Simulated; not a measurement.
Process, species as SMILES: CCC(=O)CC → C[CH]C(=O)CC + H atom (the C-H bond at the site shown breaks; other sites are not compared here)
Each molecule is optimised on its own at B3LYP-D3(BJ)/def2-TZVP, one conformer each, not searched for the lowest. Markedly spin-contaminated UHF reference, which strains HF, MP2 and, less, CCSD(T): C[CH]C(=O)CC.
Geometry of the first species:
```
C
O 1 1.2093
C 1 1.5187 2 121.92
H 3 1.0957 1 107.60 2 123.90
H 3 1.0957 4 105.00 1 -114.39
C 1 1.5187 2 121.92 3 180.00
H 6 1.0957 1 107.60 2 123.90
H 6 1.0957 7 105.00 1 -114.39
C 3 1.5209 4 111.14 5 -120.24
H 9 1.0898 3 110.93 4 178.73
H 9 1.0899 10 107.24 3 -121.28
H 9 1.0908 10 108.49 11 -116.99
C 6 1.5209 7 111.14 8 -120.24
H 13 1.0898 6 110.93 7 178.73
H 13 1.0899 14 107.24 6 -121.28
H 13 1.0908 14 108.49 15 -116.99
```
Charge 0, spin multiplicity 1.

Wanted: bond dissociation energy (electronic energy difference), in kJ/mol. Cores are frozen in the correlated levels unless marked. UHF or UKS for open shells. No spin-orbit coupling. Non-relativistic unless marked X2C. 

```json
[
 {"level": "revPBE/def2-TZVPD", "program": "unnamed code", "bond dissociation energy (kJ/mol)": "375.5"},
 {"level": "r2SCAN-D3(BJ)/def2-TZVPD", "program": "unnamed code + dftd3", "bond dissociation energy (kJ/mol)": "382.2"},
 {"level": "B3LYP-D4/def2-TZVPD", "program": "unnamed code + dftd4", "bond dissociation energy (kJ/mol)": "394.6"},
 {"level": "PBE0-D3(BJ)/def2-TZVPD", "program": "unnamed code + dftd3", "bond dissociation energy (kJ/mol)": "389.6"},
 {"level": "PBE0/def2-QZVPP", "program": "unnamed code", "bond dissociation energy (kJ/mol)": "388.7"},
 {"level": "BHLYP-D3(BJ)/def2-TZVPD", "program": "unnamed code + dftd3", "bond dissociation energy (kJ/mol)": "394.2"},
 {"level": "RPA@PBE/cc-pVTZ", "program": "unnamed code", "bond dissociation energy (kJ/mol)": "404.5"},
 {"level": "MP2/STO-3G", "program": "unnamed code", "bond dissociation energy (kJ/mol)": "509.9"},
 {"level": "RI-MP2/cc-pVTZ", "program": "unnamed code", "bond dissociation energy (kJ/mol)": "432.3"},
 {"level": "RI-MP2/cc-pVQZ", "program": "unnamed code", "bond dissociation energy (kJ/mol)": "436.3"},
 {"level": "SCS-MP2/6-31G*", "program": "unnamed code", "bond dissociation energy (kJ/mol)": "409.5"},
 {"level": "CCSD/6-31G*", "program": "unnamed code", "bond dissociation energy (kJ/mol)": "378.5"},
 {"level": "CCSD/cc-pVDZ", "program": "unnamed code", "bond dissociation energy (kJ/mol)": "395.5"},
 {"level": "X2C-CCSD(T)/cc-pVTZ-DK", "program": "unnamed code", "bond dissociation energy (kJ/mol)": "410.5"}
]
```
